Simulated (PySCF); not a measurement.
PySCF input (TPSSh/def2-TZVPD):

```python
from pyscf import gto, scf, dft

mol = gto.M(
    atom='''
    Ge   -0.00000000   -0.00000000   -1.16137475
    Br    0.00000000    0.00000000    1.06182835
    ''',
    basis='def2-tzvpd',
    charge=1,
    spin=0,
    verbose=4,
)

mf = dft.RKS(mol, xc='tpssh').density_fit(auxbasis='def2-universal-jkfit')
mf.grids.level = 3
mf.conv_tol = 1e-9
mf.max_cycle = 100
mf.max_memory = 1500
mf.kernel()
if not mf.converged:
    mf = mf.newton()
    mf.kernel(mf.make_rdm1())
mf.analyze()
```

Output:

```
PySCF version 2.14.0

[INPUT] verbose = 4
[INPUT] num. atoms = 2
[INPUT] num. electrons = 66
[INPUT] charge = 1
[INPUT] spin (= nelec alpha-beta = 2S) = 0
[INPUT] symmetry False subgroup None
[INPUT] Mole.unit = angstrom
[INPUT] Symbol           X                Y                Z      unit          X                Y                Z       unit  Magmom
[INPUT]  1 Ge     0.000000000000   0.000000000000  -1.161374750000 AA    0.000000000000   0.000000000000  -2.194680205485 Bohr   0.0
[INPUT]  2 Br     0.000000000000   0.000000000000   1.061828350000 AA    0.000000000000   0.000000000000   2.006564772799 Bohr   0.0

nuclear repulsion = 266.587643850623
number of shells = 37
number of NR pGTOs = 218
number of NR cGTOs = 111
basis = def2-tzvpd
ecp = {}

******** <class 'pyscf.df.df_jk.DFRKS'> ********
method = DFRKS
initial guess = minao
damping factor = 0
level_shift factor = 0
DIIS = <class 'pyscf.scf.diis.CDIIS'>
diis_start_cycle = 1
diis_space = 8
diis_damp = 0
SCF conv_tol = 1e-09
SCF conv_tol_grad = None
SCF max_cycles = 100
direct_scf = False
XC library pyscf.dft.libxc version 7.1.2
    S. Lehtola, C. Steigemann, M. J. T. Oliveira, and M. A. L. Marques,  SoftwareX 7, 1–5 (2018)
XC functionals = tpssh
    V. N. Staroverov, G. E. Scuseria, J. Tao, and J. P. Perdew,  J. Chem. Phys. 119, 12129 (2003)
radial grids:
    Treutler-Ahlrichs [JCP 102, 346 (1995); DOI:10.1063/1.469408] (M4) radial grids

becke partition: Becke, JCP 88, 2547 (1988); DOI:10.1063/1.454033
pruning grids: <function nwchem_prune>
grids dens level: 3
symmetrized grids: False
atomic radii adjust function: <function treutler_atomic_radii_adjust>
small_rho_cutoff = 0
Set gradient conv threshold to 3.16228e-05
Initial guess from minao.
tot grids = 41064
******** <class 'pyscf.df.df.DF'> ********
auxbasis = def2-universal-jkfit
init E= -4649.47126172572
  HOMO = -0.295362856554577  LUMO = -0.114557146942184  gap/eV = 4.91997
cycle= 1 E= -4650.67496236548  delta_E= -1.2  |g|= 0.885  |ddm|= 1.51
  HOMO = -0.540566651912104  LUMO = -0.422456822315591  gap/eV = 3.21393
cycle= 2 E= -4650.11486121455  delta_E= 0.56  |g|= 1.71  |ddm|= 1.95
  HOMO = -0.565436441079012  LUMO = -0.355176398641394  gap/eV = 5.72147
cycle= 3 E= -4650.70275934714  delta_E= -0.588  |g|= 0.517  |ddm|= 1.73
  HOMO = -0.541190192838475  LUMO = -0.366233249351394  gap/eV = 4.76082
cycle= 4 E= -4650.77079945932  delta_E= -0.068  |g|= 0.0776  |ddm|= 0.565
  HOMO = -0.538615319817257  LUMO = -0.360828868653412  gap/eV = 4.83782
cycle= 5 E= -4650.77199757365  delta_E= -0.0012  |g|= 0.0261  |ddm|= 0.0529
  HOMO = -0.54257248004442  LUMO = -0.360610770503501  gap/eV = 4.95143
cycle= 6 E= -4650.77225491301  delta_E= -0.000257  |g|= 0.0029  |ddm|= 0.0318
  HOMO = -0.542570031790557  LUMO = -0.36016000224866  gap/eV = 4.96363
cycle= 7 E= -4650.77225763674  delta_E= -2.72e-06  |g|= 0.00141  |ddm|= 0.00478
  HOMO = -0.542512799995432  LUMO = -0.360220912692779  gap/eV = 4.96041
cycle= 8 E= -4650.77225835327  delta_E= -7.17e-07  |g|= 0.000107  |ddm|= 0.00138
  HOMO = -0.542518461794414  LUMO = -0.360228341233924  gap/eV = 4.96037
cycle= 9 E= -4650.77225835522  delta_E= -1.95e-09  |g|= 4.12e-05  |ddm|= 0.000132
  HOMO = -0.542515904363611  LUMO = -0.360231992501956  gap/eV = 4.96020
cycle= 10 E= -4650.77225835593  delta_E= -7.06e-10  |g|= 2.09e-06  |ddm|= 5.64e-05
  HOMO = -0.54251595970454  LUMO = -0.360231374179469  gap/eV = 4.96022
Extra cycle  E= -4650.77225835593  delta_E= 3.64e-12  |g|= 3.06e-06  |ddm|= 6.42e-06
converged SCF energy = -4650.77225835593
**** SCF Summaries ****
Total Energy =                       -4650.772258355925260
Nuclear Repulsion Energy =             266.587643850622555
One-electron Energy =                -6990.532159365155167
Two-electron Energy =                 2073.172257158607408
Two-electron Coulomb Energy =         2243.106654104628888
DFT Exchange-Correlation Energy =     -169.934396946021337
HOMO-LUMO gap [eV] =                     4.960216222218406
**** MO energy ****
MO #1   energy= -482.81075843074   occ= 2
MO #2   energy= -398.795244732157  occ= 2
MO #3   energy= -62.5241483494373  occ= 2
MO #4   energy= -56.3089796232154  occ= 2
MO #5   energy= -56.307941694738   occ= 2
MO #6   energy= -56.3079416947379  occ= 2
MO #7   energy= -49.9053350523542  occ= 2
MO #8   energy= -44.3984224210782  occ= 2
MO #9   energy= -44.3984224210782  occ= 2
MO #10  energy= -44.3956315551968  occ= 2
MO #11  energy= -8.87017185605962  occ= 2
MO #12  energy= -6.68664486049792  occ= 2
MO #13  energy= -6.68307842255019  occ= 2
MO #14  energy= -6.68307842255017  occ= 2
MO #15  energy= -6.47007131465565  occ= 2
MO #16  energy= -4.63799075915198  occ= 2
MO #17  energy= -4.63799075915196  occ= 2
MO #18  energy= -4.62981563282114  occ= 2
MO #19  energy= -2.81130841885434  occ= 2
MO #20  energy= -2.81000713831272  occ= 2
MO #21  energy= -2.81000713831271  occ= 2
MO #22  energy= -2.8071626495181   occ= 2
MO #23  energy= -2.80715617400703  occ= 2
MO #24  energy= -1.47182869773965  occ= 2
MO #25  energy= -1.47182788407558  occ= 2
MO #26  energy= -1.46567458310465  occ= 2
MO #27  energy= -1.46567458310463  occ= 2
MO #28  energy= -1.46540594510286  occ= 2
MO #29  energy= -1.00328393552171  occ= 2
MO #30  energy= -0.727133123238582 occ= 2
MO #31  energy= -0.545922798755388 occ= 2
MO #32  energy= -0.542515959704543 occ= 2
MO #33  energy= -0.54251595970454  occ= 2
MO #34  energy= -0.360231374179469 occ= 0
MO #35  energy= -0.360231374179464 occ= 0
MO #36  energy= -0.236968441083156 occ= 0
MO #37  energy= -0.151926416417639 occ= 0
MO #38  energy= -0.102545818595568 occ= 0
MO #39  energy= -0.102545330232266 occ= 0
MO #40  energy= -0.0937653702741784 occ= 0
MO #41  energy= -0.0937653702741727 occ= 0
MO #42  energy= -0.0872737696585825 occ= 0
MO #43  energy= -0.07367709859042  occ= 0
MO #44  energy= -0.0680671980873115 occ= 0
MO #45  energy= -0.0680671980872995 occ= 0
MO #46  energy= -0.00547038598280258 occ= 0
MO #47  energy= -0.00546866853308999 occ= 0
MO #48  energy= -0.00450385299408516 occ= 0
MO #49  energy= -0.00450385299408196 occ= 0
MO #50  energy= -0.000376207154286416 occ= 0
MO #51  energy= 0.0528134135971499 occ= 0
MO #52  energy= 0.113289025808339  occ= 0
MO #53  energy= 0.113289852665206  occ= 0
MO #54  energy= 0.123159388408093  occ= 0
MO #55  energy= 0.123159388408104  occ= 0
MO #56  energy= 0.141987640431021  occ= 0
MO #57  energy= 0.170416181338188  occ= 0
MO #58  energy= 0.170416181338197  occ= 0
MO #59  energy= 0.221271624570496  occ= 0
MO #60  energy= 0.243437318220248  occ= 0
MO #61  energy= 0.243437318220265  occ= 0
MO #62  energy= 0.260714667017924  occ= 0
MO #63  energy= 0.26177923409083   occ= 0
MO #64  energy= 0.261783102341061  occ= 0
MO #65  energy= 0.305500404188131  occ= 0
MO #66  energy= 0.305500404188139  occ= 0
MO #67  energy= 0.36723311260247   occ= 0
MO #68  energy= 0.386342773557248  occ= 0
MO #69  energy= 0.733206335828791  occ= 0
MO #70  energy= 0.733206335828813  occ= 0
MO #71  energy= 0.74402456799374   occ= 0
MO #72  energy= 0.744028541141498  occ= 0
MO #73  energy= 0.754909019205441  occ= 0
MO #74  energy= 0.754909019205444  occ= 0
MO #75  energy= 0.766374706030332  occ= 0
MO #76  energy= 0.766376043744234  occ= 0
MO #77  energy= 0.768530578338909  occ= 0
MO #78  energy= 0.852790537201074  occ= 0
MO #79  energy= 0.902876736863338  occ= 0
MO #80  energy= 0.902876736863343  occ= 0
MO #81  energy= 1.04052128982909   occ= 0
MO #82  energy= 1.26928089954983   occ= 0
MO #83  energy= 1.26928089954983   occ= 0
MO #84  energy= 1.2746528579821    occ= 0
MO #85  energy= 1.27467325326161   occ= 0
MO #86  energy= 1.27516708604263   occ= 0
MO #87  energy= 1.27516708604263   occ= 0
MO #88  energy= 1.34255417285523   occ= 0
MO #89  energy= 1.34255506297445   occ= 0
MO #90  energy= 1.42618080448281   occ= 0
MO #91  energy= 1.4602786496961    occ= 0
MO #92  energy= 1.46027864969612   occ= 0
MO #93  energy= 1.51658249423217   occ= 0
MO #94  energy= 1.62482671478307   occ= 0
MO #95  energy= 1.62482671478308   occ= 0
MO #96  energy= 1.83903545173091   occ= 0
MO #97  energy= 2.42328743475396   occ= 0
MO #98  energy= 2.42329797845714   occ= 0
MO #99  energy= 2.49195052904519   occ= 0
MO #100 energy= 2.49195052904527   occ= 0
MO #101 energy= 2.5191753150098    occ= 0
MO #102 energy= 3.45885661024479   occ= 0
MO #103 energy= 3.45885661024484   occ= 0
MO #104 energy= 3.7895872111565    occ= 0
MO #105 energy= 3.90278781205545   occ= 0
MO #106 energy= 3.90290321440165   occ= 0
MO #107 energy= 3.90502740299806   occ= 0
MO #108 energy= 3.90502740299808   occ= 0
MO #109 energy= 4.15738686214257   occ= 0
MO #110 energy= 5.00742308070074   occ= 0
MO #111 energy= 7.28572450871131   occ= 0
 ** Mulliken pop on meta-lowdin orthogonal AOs  **
 ** Mulliken pop  **
pop of  0 Ge 1s           1.99998
pop of  0 Ge 2s           1.99971
pop of  0 Ge 3s           1.99897
pop of  0 Ge 4s           1.90372
pop of  0 Ge 5s           0.00758
pop of  0 Ge 6s           0.00090
pop of  0 Ge 7s           0.00053
pop of  0 Ge 2px          1.99995
pop of  0 Ge 2py          1.99995
pop of  0 Ge 2pz          1.99995
pop of  0 Ge 3px          1.99979
pop of  0 Ge 3py          1.99979
pop of  0 Ge 3pz          1.99981
pop of  0 Ge 4px          0.24155
pop of  0 Ge 4py          0.24155
pop of  0 Ge 4pz          0.67655
pop of  0 Ge 5px          0.00295
pop of  0 Ge 5py          0.00295
pop of  0 Ge 5pz          0.01400
pop of  0 Ge 6px          0.00023
pop of  0 Ge 6py          0.00023
pop of  0 Ge 6pz          0.00043
pop of  0 Ge 3dxy         1.99964
pop of  0 Ge 3dyz         1.99953
pop of  0 Ge 3dz^2        1.99936
pop of  0 Ge 3dxz         1.99953
pop of  0 Ge 3dx2-y2      1.99964
pop of  0 Ge 4dxy         0.00023
pop of  0 Ge 4dyz         0.00430
pop of  0 Ge 4dz^2        0.00477
pop of  0 Ge 4dxz         0.00430
pop of  0 Ge 4dx2-y2      0.00023
pop of  0 Ge 5dxy         0.00008
pop of  0 Ge 5dyz         0.00268
pop of  0 Ge 5dz^2        0.00333
pop of  0 Ge 5dxz         0.00268
pop of  0 Ge 5dx2-y2      0.00008
pop of  0 Ge 6dxy         0.00002
pop of  0 Ge 6dyz         0.00004
pop of  0 Ge 6dz^2        0.00011
pop of  0 Ge 6dxz         0.00004
pop of  0 Ge 6dx2-y2      0.00002
pop of  0 Ge 7dxy         0.00002
pop of  0 Ge 7dyz         0.00038
pop of  0 Ge 7dz^2        0.00018
pop of  0 Ge 7dxz         0.00038
pop of  0 Ge 7dx2-y2      0.00002
pop of  0 Ge 4f-3         0.00000
pop of  0 Ge 4f-2         0.00000
pop of  0 Ge 4f-1         0.00108
pop of  0 Ge 4f+0         0.00112
pop of  0 Ge 4f+1         0.00108
pop of  0 Ge 4f+2         0.00000
pop of  0 Ge 4f+3         0.00000
pop of  1 Br 1s           1.99997
pop of  1 Br 2s           1.99931
pop of  1 Br 3s           1.99868
pop of  1 Br 4s           1.91190
pop of  1 Br 5s           0.00187
pop of  1 Br 6s           0.00194
pop of  1 Br 7s           0.00062
pop of  1 Br 2px          1.99998
pop of  1 Br 2py          1.99998
pop of  1 Br 2pz          1.99998
pop of  1 Br 3px          1.99975
pop of  1 Br 3py          1.99975
pop of  1 Br 3pz          1.99971
pop of  1 Br 4px          1.73562
pop of  1 Br 4py          1.73562
pop of  1 Br 4pz          1.45338
pop of  1 Br 5px          0.00317
pop of  1 Br 5py          0.00317
pop of  1 Br 5pz          0.00791
pop of  1 Br 6px          0.00084
pop of  1 Br 6py          0.00084
pop of  1 Br 6pz          0.00060
pop of  1 Br 7px          0.00015
pop of  1 Br 7py          0.00015
pop of  1 Br 7pz          0.00038
pop of  1 Br 3dxy         1.99991
pop of  1 Br 3dyz         1.99988
pop of  1 Br 3dz^2        1.99987
pop of  1 Br 3dxz         1.99988
pop of  1 Br 3dx2-y2      1.99991
pop of  1 Br 4dxy         0.00008
pop of  1 Br 4dyz         0.00680
pop of  1 Br 4dz^2        0.01088
pop of  1 Br 4dxz         0.00680
pop of  1 Br 4dx2-y2      0.00008
pop of  1 Br 5dxy         0.00001
pop of  1 Br 5dyz         0.00048
pop of  1 Br 5dz^2        0.00101
pop of  1 Br 5dxz         0.00048
pop of  1 Br 5dx2-y2      0.00001
pop of  1 Br 6dxy         0.00000
pop of  1 Br 6dyz         0.00008
pop of  1 Br 6dz^2        0.00006
pop of  1 Br 6dxz         0.00008
pop of  1 Br 6dx2-y2      0.00000
pop of  1 Br 7dxy         0.00000
pop of  1 Br 7dyz         0.00020
pop of  1 Br 7dz^2        0.00002
pop of  1 Br 7dxz         0.00020
pop of  1 Br 7dx2-y2      0.00000
pop of  1 Br 4f-3         0.00000
pop of  1 Br 4f-2         0.00000
pop of  1 Br 4f-1         0.00056
pop of  1 Br 4f+0         0.00092
pop of  1 Br 4f+1         0.00056
pop of  1 Br 4f+2         0.00000
pop of  1 Br 4f+3         0.00000
 ** Mulliken atomic charges  **
charge of    0Ge =      0.88405
charge of    1Br =      0.11595

WARN: System has nonzero charge 1; the dipole moment is origin-dependent.
Location of origin: [0. 0. 0.]

Dipole moment(X, Y, Z, Debye): -0.00000,  0.00000, -3.32609
```
